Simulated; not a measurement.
Neutral caesium, configuration [Kr] 4d10 5s1.75 5p6 6s1 7s0.25 (fractional occupations, a model configuration). Method: Dirac Kohn-Sham, BLYP, spin-unpolarised, spherical densities, finite nucleus; Fermi nuclear charge, rms radius 4.8041 fm; computed with a radial shooting solver on a logarithmic mesh with Libxc functionals.

Normalised radial functions P(r) = r R(r) (large component), r in bohr:

r,4d3/2,5p1/2,5p3/2
0.00612,0.0007,0.0163,0.0103
0.007298,0.0012,0.0211,0.0141
0.008633,0.0018,0.0270,0.0189
0.01029,0.0028,0.0349,0.0255
0.01227,0.0045,0.0449,0.0341
0.01452,0.0070,0.0566,0.0444
0.01731,0.0110,0.0715,0.0579
0.02065,0.0172,0.0892,0.0743
0.02442,0.0261,0.1083,0.0926
0.02912,0.0400,0.1298,0.1139
0.03473,0.0606,0.1511,0.1361
0.04108,0.0886,0.1687,0.1557
0.04899,0.1295,0.1802,0.1710
0.05841,0.1849,0.1795,0.1760
0.0691,0.2531,0.1618,0.1655
0.0824,0.3403,0.1208,0.1332
0.09825,0.4396,0.0546,0.0757
0.1162,0.5363,-0.0288,-0.0012
0.1386,0.6230,-0.1263,-0.0959
0.1653,0.6701,-0.2135,-0.1867
0.1955,0.6515,-0.2624,-0.2460
0.2331,0.5395,-0.2520,-0.2529
0.2758,0.3311,-0.1695,-0.1899
0.3288,0.0146,-0.0144,-0.0524
0.3921,-0.3648,0.1749,0.1290
0.4638,-0.7262,0.3319,0.2922
0.5531,-1.0305,0.4081,0.3899
0.6595,-1.1943,0.3486,0.3624
0.7802,-1.1934,0.1627,0.2078
0.9303,-1.0489,-0.1229,-0.0545
1.109,-0.8143,-0.4261,-0.3513
1.312,-0.5698,-0.6598,-0.5959
1.565,-0.3455,-0.7943,-0.7549
1.866,-0.1819,-0.7985,-0.7890
2.207,-0.0850,-0.7003,-0.7155
2.632,-0.0321,-0.5360,-0.5674
3.139,-0.0099,-0.3606,-0.3964
3.713,-0.0026,-0.2180,-0.2495
4.427,-0.0005,-0.1116,-0.1339
5.279,-0.0001,-0.0484,-0.0614
6.245,0.0000,-0.0183,-0.0247
7.447,0.0000,-0.0053,-0.0077
8.809,0.0000,-0.0013,-0.0020
10.5,0.0000,-0.0002,-0.0004
12.53,0.0000,0.0000,0.0000
14.82,0.0000,0.0000,0.0000
17.67,0.0000,0.0000,0.0000
21.07,0.0000,0.0000,0.0000
24.92,0.0000,0.0000,0.0000
29.72,0.0000,0.0000,0.0000
35.44,0.0000,0.0000,0.0000
41.92,0.0000,0.0000,0.0000
49.99,0.0000,0.0000,0.0000

4d3/2: eigenvalue -77.479 eV, 1 radial node at r = 0.331 bohr, <r> = 0.831 bohr, 90 % of the charge inside 1.26 bohr. 5p1/2: eigenvalue -16.169 eV, 3 radial nodes at r = 0.110, 0.333, 0.866 bohr, <r> = 2.00 bohr, 90 % of the charge inside 2.96 bohr. 5p3/2: eigenvalue -14.481 eV, 3 radial nodes at r = 0.116, 0.347, 0.900 bohr, <r> = 2.10 bohr, 90 % of the charge inside 3.11 bohr.

Time and hardware: the run behind this took 0.16 s (wall time) on one thread (processor not recorded).
